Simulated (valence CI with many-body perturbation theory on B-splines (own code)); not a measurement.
The numbers below are computed, except where a source is named.
# Rn LXXXI: what each term of the Hamiltonian does

Method: valence CI with perturbative core correlation (CI+MBPT): four valence electrons over a frozen Dirac-Fock core [He], a basis of 11 s, 11 p, 9 d, 7 f, 5 g, 2 h, 1 i functions for each j, with the one-electron correlation potential Σ1, the two-electron term Σ2, the three-electron term Σ3, Breit, model QED; selected CI, second order for the rest (own B-spline code, finite nucleus).

No measured spectrum was set against this ion. As an estimate, large intervals hold to a few tenths of a per cent, small ones and those within an open d or f shell to about a per cent.

Each rung adds one term. CI alone is the Dirac-Coulomb CI over the frozen core; QED comes last and gives the full result, which names the levels. Energies are above (2s^2 2p1/2^2) J=0 on the same rung, in Ry.

Levels are named by their leading jj configuration (3d3/2^4 stands for four electrons in 3d with j = 3/2), which in mixed levels can hold well under half, so a name can repeat and another be missing. Letters in brackets count levels of one name in rising energy.

| Level | CI alone | + Σ1 | + Σ2 | + Σ3 | + Breit | Full |
| --- | --- | --- | --- | --- | --- | --- |
| (2s^2 2p1/2 2p3/2) J=1 | 213.70 | 213.72 | 213.72 | 213.71 | 210.76 | 210.95 |
| (2s^2 2p1/2 2p3/2) J=2 | 215.96 | 215.98 | 215.98 | 215.97 | 212.06 | 212.24 |
| (2s 2p1/2^2 2p3/2) J=2 | 243.10 | 243.09 | 243.07 | 243.06 | 241.80 | 239.69 |
| (2s 2p1/2^2 2p3/2) J=1 | 250.67 | 250.66 | 250.62 | 250.61 | 249.77 | 247.64 |
| (2s^2 2p3/2^2) J=2 | 431.74 | 431.79 | 431.79 | 431.78 | 425.66 | 425.99 |
| (2s^2 2p3/2^2) J=0 | 436.46 | 436.51 | 436.51 | 436.50 | 431.45 | 431.78 |
| (2s 2p1/2 2p3/2^2) J=2 [a] | 454.01 | 454.03 | 454.02 | 454.01 | 450.15 | 448.21 |
| (2s 2p1/2 2p3/2^2) J=3 | 458.98 | 459.00 | 458.98 | 458.97 | 453.57 | 451.63 |
| (2s 2p1/2 2p3/2^2) J=0 | 462.82 | 462.84 | 462.83 | 462.82 | 459.81 | 457.86 |
| (2s 2p1/2 2p3/2^2) J=1 [a] | 465.57 | 465.59 | 465.55 | 465.53 | 461.84 | 459.89 |
| (2s 2p1/2 2p3/2^2) J=2 [b] | 466.97 | 466.99 | 466.95 | 466.93 | 462.33 | 460.38 |
| (2s 2p1/2 2p3/2^2) J=1 [b] | 466.43 | 466.45 | 466.43 | 466.41 | 462.78 | 460.83 |
| (2p1/2^2 2p3/2^2) J=2 | 496.93 | 496.92 | 496.86 | 496.83 | 494.98 | 490.76 |
| (2p1/2^2 2p3/2^2) J=0 | 501.79 | 501.77 | 501.72 | 501.70 | 500.93 | 496.71 |
| (2s 2p3/2^3) J=2 | 677.07 | 677.11 | 677.10 | 677.08 | 670.46 | 668.70 |
| (2s 2p3/2^3) J=1 | 684.58 | 684.62 | 684.60 | 684.58 | 678.34 | 676.57 |
| (2p1/2 2p3/2^3) J=1 | 711.75 | 711.76 | 711.72 | 711.69 | 707.60 | 703.52 |
| (2p1/2 2p3/2^3) J=2 | 714.00 | 714.02 | 713.97 | 713.95 | 708.89 | 704.82 |
| (2p3/2^4) J=0 | 931.83 | 931.86 | 931.83 | 931.81 | 925.30 | 921.39 |

Task: How does the ionisation energy move along the ladder, and which term matters most?

Result: CI alone 26386, + Σ1 26387, + Σ2 26387, + Σ3 26387, + Breit 26318, + QED 26315 eV. The largest step is Breit, -69 eV. NIST lists 26310 ± 150 eV (theoretical).

Run time: the calculation behind this needed 3.4 min of wall time on one thread of Arm Neoverse V2. The host was shared with other jobs, which can slow a run.
